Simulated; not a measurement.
Results of a calculation; reference values are marked as such.
The holmium ion Ho+, configuration [Kr] 4d10 4f11 5s1.5 5p6 6s1 5d0.5 (fractional occupations, a model configuration).

Level of theory: scalar-relativistic Kohn-Sham, exchange-only B88, spin-polarised, spherical densities, point nucleus; open shells are filled with parallel spins first (spin-orbit coupling, left out, can overturn this in heavy ions) (a radial shooting solver on a logarithmic mesh with Libxc functionals).

Energy parts (Ry):
total: -25225.2644
kinetic: 27291.4589
electron-nucleus: -61794.0291
Hartree: 9812.1044
exchange: -534.7986

Orbitals (lengths in bohr, moments of r in powers of bohr; r(max) is where P^2 peaks):
| orbital | occ. | eigenvalue (Ry) | <1/r> | r(max) |
|---|---|---|---|---|
| 1s up | 1 | -4080.280 | 76.07 | 0.01311 |
| 1s down | 1 | -4080.275 | 76.07 | 0.01311 |
| 2s up | 1 | -682.9386 | 17.69 | 0.07461 |
| 2s down | 1 | -682.9326 | 17.69 | 0.07461 |
| 2p up | 3 | -605.0668 | 16.38 | 0.06060 |
| 2p down | 3 | -605.0616 | 16.38 | 0.06060 |
| 3s up | 1 | -152.9608 | 6.516 | 0.2112 |
| 3s down | 1 | -152.8650 | 6.518 | 0.2112 |
| 3p up | 3 | -129.1706 | 6.096 | 0.2077 |
| 3p down | 3 | -129.0750 | 6.099 | 0.2077 |
| 3d up | 5 | -98.98641 | 5.781 | 0.1696 |
| 3d down | 5 | -98.91231 | 5.784 | 0.1695 |
| 4s up | 1 | -30.71999 | 2.750 | 0.4837 |
| 4s down | 1 | -30.50740 | 2.749 | 0.4837 |
| 4p up | 3 | -22.89356 | 2.518 | 0.5054 |
| 4p down | 3 | -22.68257 | 2.518 | 0.5054 |
| 4d up | 5 | -12.32808 | 2.221 | 0.5229 |
| 4d down | 5 | -12.11696 | 2.221 | 0.5228 |
| 4f up | 7 | -0.85624 | 1.614 | 0.5232 |
| 4f down | 4 | -0.65429 | 1.600 | 0.5240 |
| 5s up | 1 | -4.30548 | 1.046 | 1.130 |
| 5s down | 0.5 | -4.14435 | 1.038 | 1.135 |
| 5p up | 3 | -2.47635 | 0.8692 | 1.291 |
| 5p down | 3 | -2.33742 | 0.8620 | 1.299 |
| 5d up | 0.5 | -0.54533 | 0.4847 | 1.958 |
| 5d down | 0 | -0.41696 | 0.4869 | 1.946 |
| 6s up | 1 | -0.69698 | 0.3488 | 3.147 |
| 6s down | 0 | -0.55249 | 0.3436 | 3.137 |

The highest occupied level is 5d up at -7.420 eV. The configuration is held as typed, so some empty levels lie below it. The density falls to 0.001 e/bohr^3 at r = 4.51 bohr.

Time and hardware: the run behind this took 0.44 s (wall time) on one thread (processor not recorded).
